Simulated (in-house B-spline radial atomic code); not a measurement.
Whole-atom quantities along the 18-electron series, configuration [Ne] 3s2 3p6. Breit and QED terms are first order and not part of the total energy; the density at the nucleus is averaged over the nuclear charge. Computed with a radial B-spline atomic code at the basis-set limit: Dirac-Hartree-Fock, average of the configuration, finite nuclei.

```json
{"ion": "Re57+", "Z": "75", "E/Z² (Eh)": "-2.3737", "Σ<r²> (bohr²)": "0.35315", "n(0)/Z³ (bohr⁻³)": "3.3534", "Lamb diamagnetic shielding (ppm)": "7136.73", "repulsion over attraction": "0.044424", "Breit energy (eV)": "420.16", "self-energy (eV)": "399.98", "vacuum polarisation (eV)": "-73.302", "Dirac less non-relativistic energy (Eh)": "-894.36"}
{"ion": "Os58+", "Z": "76", "E/Z² (Eh)": "?", "Σ<r²> (bohr²)": "?", "n(0)/Z³ (bohr⁻³)": "?", "Lamb diamagnetic shielding (ppm)": "?", "repulsion over attraction": "?", "Breit energy (eV)": "?", "self-energy (eV)": "?", "vacuum polarisation (eV)": "?", "Dirac less non-relativistic energy (Eh)": "?"}
{"ion": "Ir59+", "Z": "77", "E/Z² (Eh)": "-2.3901", "Σ<r²> (bohr²)": "0.33056", "n(0)/Z³ (bohr⁻³)": "3.6301", "Lamb diamagnetic shielding (ppm)": "7406.47", "repulsion over attraction": "0.043131", "Breit energy (eV)": "458.64", "self-energy (eV)": "442.82", "vacuum polarisation (eV)": "-83.55", "Dirac less non-relativistic energy (Eh)": "-1006.36"}
{"ion": "Pt60+", "Z": "78", "E/Z² (Eh)": "-2.3984", "Σ<r²> (bohr²)": "0.31999", "n(0)/Z³ (bohr⁻³)": "3.7779", "Lamb diamagnetic shielding (ppm)": "7544.33", "repulsion over attraction": "0.042505", "Breit energy (eV)": "478.83", "self-energy (eV)": "465.66", "vacuum polarisation (eV)": "-89.153", "Dirac less non-relativistic energy (Eh)": "-1066.52"}
{"ion": "Au61+", "Z": "79", "E/Z² (Eh)": "-2.4068", "Σ<r²> (bohr²)": "0.30987", "n(0)/Z³ (bohr⁻³)": "3.9374", "Lamb diamagnetic shielding (ppm)": "7684.33", "repulsion over attraction": "0.041891", "Breit energy (eV)": "499.68", "self-energy (eV)": "489.5", "vacuum polarisation (eV)": "-95.108", "Dirac less non-relativistic energy (Eh)": "-1129.63"}
{"ion": "Hg62+", "Z": "80", "E/Z² (Eh)": "?", "Σ<r²> (bohr²)": "?", "n(0)/Z³ (bohr⁻³)": "?", "Lamb diamagnetic shielding (ppm)": "?", "repulsion over attraction": "?", "Breit energy (eV)": "?", "self-energy (eV)": "?", "vacuum polarisation (eV)": "?", "Dirac less non-relativistic energy (Eh)": "?"}
{"ion": "Tl63+", "Z": "81", "E/Z² (Eh)": "?", "Σ<r²> (bohr²)": "?", "n(0)/Z³ (bohr⁻³)": "?", "Lamb diamagnetic shielding (ppm)": "?", "repulsion over attraction": "?", "Breit energy (eV)": "?", "self-energy (eV)": "?", "vacuum polarisation (eV)": "?", "Dirac less non-relativistic energy (Eh)": "?"}
{"ion": "Pb64+", "Z": "82", "E/Z² (Eh)": "-2.4324", "Σ<r²> (bohr²)": "0.28193", "n(0)/Z³ (bohr⁻³)": "4.4598", "Lamb diamagnetic shielding (ppm)": "8117.8", "repulsion over attraction": "0.040122", "Breit energy (eV)": "566.37", "self-energy (eV)": "567.48", "vacuum polarisation (eV)": "-115.27", "Dirac less non-relativistic energy (Eh)": "-1337.74"}
{"ion": "Bi65+", "Z": "83", "E/Z² (Eh)": "-2.4412", "Σ<r²> (bohr²)": "0.27335", "n(0)/Z³ (bohr⁻³)": "4.654", "Lamb diamagnetic shielding (ppm)": "8267.13", "repulsion over attraction": "0.039555", "Breit energy (eV)": "590.03", "self-energy (eV)": "595.78", "vacuum polarisation (eV)": "-122.85", "Dirac less non-relativistic energy (Eh)": "-1413.82"}
{"ion": "Po66+", "Z": "84", "E/Z² (Eh)": "-2.45", "Σ<r²> (bohr²)": "0.26512", "n(0)/Z³ (bohr⁻³)": "4.8504", "Lamb diamagnetic shielding (ppm)": "8418.98", "repulsion over attraction": "0.038998", "Breit energy (eV)": "614.45", "self-energy (eV)": "625.31", "vacuum polarisation (eV)": "-130.88", "Dirac less non-relativistic energy (Eh)": "-1493.44"}
{"ion": "At67+", "Z": "85", "E/Z² (Eh)": "-2.4589", "Σ<r²> (bohr²)": "0.2572", "n(0)/Z³ (bohr⁻³)": "5.0853", "Lamb diamagnetic shielding (ppm)": "8573.75", "repulsion over attraction": "0.03845", "Breit energy (eV)": "639.66", "self-energy (eV)": "656.12", "vacuum polarisation (eV)": "-139.47", "Dirac less non-relativistic energy (Eh)": "-1576.93"}
{"ion": "Rn68+", "Z": "86", "E/Z² (Eh)": "-2.4679", "Σ<r²> (bohr²)": "0.24958", "n(0)/Z³ (bohr⁻³)": "5.2548", "Lamb diamagnetic shielding (ppm)": "8730.7", "repulsion over attraction": "0.037914", "Breit energy (eV)": "665.61", "self-energy (eV)": "688.25", "vacuum polarisation (eV)": "-148.44", "Dirac less non-relativistic energy (Eh)": "-1663.9"}
{"ion": "Fr69+", "Z": "87", "E/Z² (Eh)": "-2.4771", "Σ<r²> (bohr²)": "0.24226", "n(0)/Z³ (bohr⁻³)": "5.5014", "Lamb diamagnetic shielding (ppm)": "8891.12", "repulsion over attraction": "0.037385", "Breit energy (eV)": "692.43", "self-energy (eV)": "721.8", "vacuum polarisation (eV)": "-158.11", "Dirac less non-relativistic energy (Eh)": "-1755.26"}
```

Task: Fill in the row of Os58+.

Result: E/Z² (Eh): -2.3819; Σ<r²> (bohr²): 0.34161; n(0)/Z³ (bohr⁻³): 3.482; Lamb diamagnetic shielding (ppm): 7270.59; repulsion over attraction: 0.04377; Breit energy (eV): 439.09; self-energy (eV): 420.94; vacuum polarisation (eV): -78.265; Dirac less non-relativistic energy (Eh): -948.99.

Task: Fill in the row of Hg62+.

Result: E/Z² (Eh): -2.4153; Σ<r²> (bohr²): 0.30017; n(0)/Z³ (bohr⁻³): 4.1004; Lamb diamagnetic shielding (ppm): 7826.49; repulsion over attraction: 0.04129; Breit energy (eV): 521.21; self-energy (eV): 514.38; vacuum polarisation (eV): -101.43; Dirac less non-relativistic energy (Eh): -1195.77.

Task: Fill in the row of Tl63+.

Result: E/Z² (Eh): -2.4238; Σ<r²> (bohr²): 0.29086; n(0)/Z³ (bohr⁻³): 4.2776; Lamb diamagnetic shielding (ppm): 7970.97; repulsion over attraction: 0.040701; Breit energy (eV): 543.43; self-energy (eV): 540.36; vacuum polarisation (eV): -108.14; Dirac less non-relativistic energy (Eh): -1265.11.

Task: With what power of Z does the column «vacuum polarisation (eV)» change over this range?

Result: A fit of the logarithm of its size against log Z from Z = 75 to 87 has slope 5.18.

Cost: 26 timed runs behind this took 0.02 to 0.69 s of wall time each (median 0.21 s), on one thread (processor not recorded).
